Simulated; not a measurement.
`CC(C)[O][AlH2]` + H₂ → `CC[O][AlH2]` + CH₄ at 600 K and 1 bar (hydrogenolysis of a C–C bond).

Isolated molecules relaxed with PBE0-D4/def2-TZVP; ΔE leaves out vibrations. CCSD(T)/CBS is the MP2 limit (def2-TZVPP, def2-QZVPP) plus CCSD(T) − MP2 in def2-TZVPP, frozen cores. This one scheme is used for every species. Each species was taken in one conformer, which may not be the lowest.

```csv
species,CCSD(T)/CBS energy (Eh),H − E (kJ/mol),S (J/(mol·K))
`CC(C)[O][AlH2]`,-436.80104,363.6,466.2
H₂,-1.17544,43.9,150.8
`CC[O][AlH2]`,-397.53493,277.2,413.9
CH₄,-40.46206,140.4,215.7
```

H − E and S are ideal-gas, rigid-rotor, harmonic terms from PBE0-D4/def2-TZVP, for one conformer and one mirror image of each species. For small species the MP2-based limit differs from directly extrapolated CCSD(T) by up to some mEh (0.8 for H₂); such offsets cancel only in part. 1 Eh = 2625.50 kJ/mol, R = 8.31446 J/(mol·K).

Q: By hand: ΔE, ΔH, ΔS and ΔG.

A: ΔE = (-397.53493) + (-40.46206) − (-436.80104) − (-1.17544) = -0.02051 Eh = -53.8 kJ/mol. Δ(H − E) = 277.2 + 140.4 − 363.6 − 43.9 = 10.1, so ΔH = -43.7 kJ/mol. ΔS = 413.9 + 215.7 − 466.2 − 150.8 = 12.6 J/(mol·K). ΔG = -43.7 − 600 × (12.6)/1000 = -51.3 kJ/mol.

Q: By hand: the equilibrium constant, and the temperature at which ΔG would vanish if ΔH and ΔS stayed fixed.

A: log₁₀ K = −ΔG/(RT ln 10) = 4.5. ΔH and −TΔS have one sign here, so there is no such temperature.

The number of gas molecules stays the same, so ΔS is small and ΔH decides. A doubt of 5 kJ/mol in ΔE shifts log₁₀ K by 0.4 here. Other conformers and mirror images would add mixing entropy, several J/(mol·K) or more a flexible species. Modes under 60 cm⁻¹, often nearly free rotors, make the harmonic entropy too high. These are equilibria of isolated gas molecules and say nothing of rates. Largest T1 diagnostic: 0.012 (customary marks: 0.02 for closed shells, 0.045 for open ones).

ΔS is within the doubt of such terms, so its sign, and with it that verdict, could turn.

Wall-clock times of runs on species here (2 to 14 atoms): PBE0-D4/def2-TZVPP single point (4 runs), 0.05 to 3.9 s each on 2 to 4 threads; CCSD(T)/def2-QZVPP single point (2 runs), 0.15 to 4.8 s each on 2 threads; PBE0-D4/def2-TZVP relaxation (4 runs), 0.15 to 75 s each on 2 to 4 threads; MP2/def2-QZVPP single point (2 runs), 35 to 36 s each on 2 to 4 threads; CCSD(T)/def2-TZVPP single point (4 runs), 0.1 s to 5.1 min each on 2 to 4 threads; PBE0-D4/def2-TZVP vibrational analysis (4 runs), 0.15 s to 4.1 min each on 2 to 4 threads. The processor was Arm Neoverse V1 (where recorded). Some hosts were shared with other jobs. The program was a development build.
